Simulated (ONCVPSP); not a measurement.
**PBE ONCV dataset for Ca, fully relativistic all-electron reference.**

Ca, optimised norm-conserving Vanderbilt (ONCV), made with ONCVPSP 4.0.1 (PBE, fully relativistic). Core [Ne], reference 3s2 3p6 4s1.5 4p0.5. Waves: 3s+4s: rc 2.20 bohr, ncon 3, nbas 7, qcut 6.7 1/bohr, 2 projectors; 3p+4p: rc 1.90 bohr, ncon 3, nbas 7, qcut 6.1 1/bohr, 2 projectors; d scattering state at 0.41 Ha: rc 2.25 bohr, ncon 3, nbas 7, qcut 5.1 1/bohr, 2 projectors, debl 2.6 Ha. Local part: polynomial inside 1.65 bohr (lpopt 5, dvloc0 2 Ha). Core correction: Teter function, fcfact 3.25, rcfact 1.25.

Open shells are filled in proportion to 2j + 1.

In the d channel the program set the typed energies aside and used -0.092, 2.508 Ha (j = l + 1/2; the other j can differ).

All-electron outer shells of the reference configuration (PBE, scalar-relativistic, ld1.x):

```
shell  level (eV)  outermost node (bohr)  outermost maximum (bohr)
   2p     -335.45                      –                      0.25
   3s      -47.79                   0.45                      0.99
   3p      -28.70                   0.42                      1.04
   4s       -4.11                   1.43                      3.38
   4p       -1.69                   1.62                      4.34
```

Calculated quality:

```json
{"Cutoffs needed": "13 Ha and 16 Ha (the cutoffs (Ha) at which the residual kinetic energy of the hardest occupied pseudo-wave falls to 1 and 0.1 mHa per electron) The cutoffs count occupied waves only; projector 2 of the d channel, the hardest unoccupied one, needs 48 Ha at the loose tolerance.", "Ghost test": "no bound ghost flagged; no localised positive-energy state flagged", "Largest excitation error": "-1.5 meV (all-electron minus pseudo) for 3s2 3p6 4s0 4p0, out of 4 test configurations", "rms error of d²Exc/dni dnj": "5.95 mHa without and 4.48 mHa with the model core"}
```

Generation and tests took about 7.2 s on one core of a shared server CPU.
